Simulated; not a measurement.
Results at the PBE0-D4/def2-TZVP geometry: HOMO–LUMO gap (PBE0/def2-TZVPP) 5.30 eV; LUMO energy (PBE/def2-TZVPP) -2.28 eV; LUMO energy (PBE0/def2-TZVPP) -1.57 eV.

Each molecule was computed in one conformer, which needn't be the lowest.

(1) Which molecule gave them?
A. `CC1(F)BO1`
B. `B[S][AlH][NH2]`
C. `BCB(C)C`
D. `[NH2][AlH][SiH]1[SiH2]S1`

Results:

(1) D. The others give `BCB(C)C`: 7.00, -2.49, -1.50; `B[S][AlH][NH2]`: 6.16, -2.47, -1.55; `CC1(F)BO1`: 7.20, -1.84, -0.82.

Wall times of runs on species here: PBE0-D4/def2-TZVP vibrational analysis (2 runs), 2 to 2.5 min each. They ran on 2 threads of Arm Neoverse V1 or Arm Neoverse V2. Shared hosts; development build.
